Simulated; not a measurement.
**A substitution series on N: H to CH3**

On one N centre that keeps GaH3, n of the H ligands are replaced by CH3. The atomisation energy (no zero-point term) y in kJ/mol at MP2/def2-TZVPP. Shapes: PBE0-D4/def2-TZVP. Programs: an electronic-structure code.

| molecule | n | y (kJ/mol) |
| --- | --- | --- |
| GaH3(NH3) | 0 | 2116 |
| CH8GaN | 1 | ? |
| C2H10GaN | 2 | 4504 |
| C3H12GaN | 3 | 5715 |

Task: Fit y = c + s·n to the known rows and predict CH8GaN.

Result: 
1. Means of the 3 rows: n = 1.66667, y = 4111.7.
2. Σ(Δn)² = 4.6667, Σ(Δn·Δy) = 5594.7, so the slope is 5594.7/4.6667 = 1198.9.
3. Intercept: 4111.7 − (1198.9) × 1.66667 = 2113.5. The largest residual of the fit is 7.3.
4. CH8GaN: 2113.5 + (1198.9) × 1 = 3312 kJ/mol.

The run gave 3303 kJ/mol, so the prediction is off by +9 kJ/mol, more than the largest residual. The steps per swap are +1187, +1201, +1211 kJ/mol. The slope is the difference between a N–CH3 and a N–H bond with the ligands’ own bonds. Other levels give for CH8GaN: HF/def2-SVP 2486; wB97X-V/def2-TZVPP 3394; CCSD(T)/def2-SVP 3218 kJ/mol. Relativity is left out for Ga. Outer-core shells of Ga are correlated, in sets that cover them unevenly.

Timing: 12 timed runs behind this (inputs of 8 to 17 atoms) needed 1.4 s to 5 min of wall time each (median 12 s), on 2 to 8 threads of Arm Neoverse V1 (where recorded). Some hosts were shared, and the program was a development build.
